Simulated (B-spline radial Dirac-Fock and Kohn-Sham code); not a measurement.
**Muonic X-ray lines of ²⁰⁸Fr**

Nucleus: ²⁰⁸Fr, Fermi distribution (skin thickness 2.3 fm), rms radius 5.5729 fm (measured, Angeli and Marinova 2013).

The run's input, task.json:

```json
{"items": [{
  "Z": 87,
  "q": 0,
  "cfg": [[1, 0, 2], [2, 0, 2], [2, 1, 6], [3, 0, 2], [3, 1, 6], [3, 2, 10], [4, 0, 2], [4, 1, 6], [4, 2, 10], [4, 3, 14], [5, 0, 2], [5, 1, 6], [5, 2, 10], [6, 0, 2], [6, 1, 6], [7, 0, 1]],
  "A": 208,
  "rrms": 5.5729,
  "do": "muonic",
  "nuclei": [[208, 207.997139, 5.5729, "measured", "fermi"]]
}]}
```

Launch: `python xray2_run.py task.json out`

Method: the Dirac equation of a negative muon with reduced mass in the field of a spherical finite nucleus, with the Uehling potential to all orders; nuclear polarisation, deformation, hyperfine structure, self-energy, higher-order vacuum polarisation, relativistic recoil and electron screening are left out. Computed with a radial B-spline solver.

```csv
transition,energy (keV),"point nucleus, no QED (keV)"
2p3/2 → 1s1/2,6314,18550
2p1/2 → 1s1/2,6101,17830
3p3/2 → 1s1/2,9143,21560
3d5/2 → 2p3/2,2774,3070
3d3/2 → 2p1/2,2933,3735
4f7/2 → 3d5/2,1058,1053
4f5/2 → 3d3/2,1100,1099
5g9/2 → 4f7/2,486.3,483.9
6h11/2 → 5g9/2,262.9,261.9
```

The 2p fine-structure splitting is 212.4 keV, and 2s lies 1407 keV above 2p1/2.
